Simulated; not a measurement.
Reactions of CH$_{3}$ClOSi, SMILES `O=C[SiH2]Cl`.

Isolated molecules relaxed with PBE0-D4/def2-TZVP; ΔE leaves out vibrations. CBS: MP2 limit from def2 TZ/QZ plus the TZ coupled-cluster correction, frozen cores. This one scheme is used for every species. DFT in def2-TZVPP. For Br outer-core shells are correlated without core-valence functions, which leaves a few kJ/mol of doubt a bond. Scalar relativity is left out up to krypton. Each species was taken in one conformer, which may not be the lowest.

```tsv
reaction	ωB97M-V (kJ/mol)	PBE-D4 (kJ/mol)	CCSD(T)/CBS(def2) (kJ/mol)
`O=C[SiH2]Cl` + HBr → `O=C[SiH2]Br` + HCl	3	1	0
`O=C[SiH2]Cl` + `CB(C)[SiH2]F` → `O=C[SiH2][SiH2]F` + `CB(C)Cl`	-25	-31	-26
`O=C[SiH2]Cl` → `CO[Si]Cl`	-111	-100	-100
`O=C[SiH2]Cl` → `C=O` + `[SiH]Cl`	170	177	177
`O=C[SiH2]Cl` + `[SiH3][SiH3]` → `O=C[SiH2][SiH2][SiH3]` + HCl	86	67	82
```

Largest T1 diagnostic: 0.016, for `O=C[SiH2][SiH2][SiH3]`.

Wall-clock times of runs on species here: PBE0-D4/def2-TZVP vibrational analysis (10 runs), 1.5 s to 2.1 min each. They ran on 2 to 4 threads of various AMD EPYC, Arm Neoverse and Intel Xeon processors (where recorded). Some shared hosts; development build.
